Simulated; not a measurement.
Se(OMe)(SeH) (CH4OSe2), SMILES [SeH][Se]OC.

The structure is a stationary point at PBE0-D3(BJ)/def2-SVP. This is a generated structure with no PubChem entry under its InChIKey; it may be hypothetical. One conformer was computed; it need not be the lowest.

Two levels are set side by side: PBE/def2-SVPD and PBE0/def2-SVPD. Energy differences of separate SCF runs at the same geometry; the states with an electron removed or added have multiplicity 2 and 2. Differences are taken from unrounded values.

| quantity | PBE |
|---|---|
| vertical ionisation energy (eV) | 8.73 |
| vertical singlet–triplet gap (eV) | 3.22 |

Problem. These are the PBE values. What does PBE0 give? (Estimate from the structure and the level; the computed values follow.)

Solution. 
```tsv
quantity	PBE0	PBE minus PBE0
vertical ionisation energy (eV)	8.96	-0.23
vertical singlet–triplet gap (eV)	3.33	-0.12
```
